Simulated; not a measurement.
Charge is removed step by step from the 4s1/2 level of the tellurium ion Te8+, starting from [Kr] 4d8. Level of theory: Dirac Kohn-Sham, PBE, spin-unpolarised, spherical densities, finite nucleus; open shells fill j = l - 1/2 first; Fermi nuclear charge, rms radius 4.7423 fm (a radial shooting solver on a logarithmic mesh with Libxc functionals). At the starting occupation the eigenvalue is -284.91 eV. Estimate the energy to remove one whole electron from this level, the eigenvalue at the end, and how far E(n) bends from a straight line.

Answer. Delta-SCF 298.32 eV; final eigenvalue -311.84 eV; the deviation from the straight line is -3.366 eV at 0.5 electron removed, the largest on the grid computed. Slater's transition state (half an electron removed) gives 298.29 eV. Integrating minus the eigenvalue over the occupation (Janak's theorem) gives 298.32 eV. The mean slope of the eigenvalue, de/dn, is 26.9 eV per electron.

Timing: 11 timed runs behind this needed 0.09 to 0.1 s of wall time each (median 0.1 s), on one thread (processor not recorded).
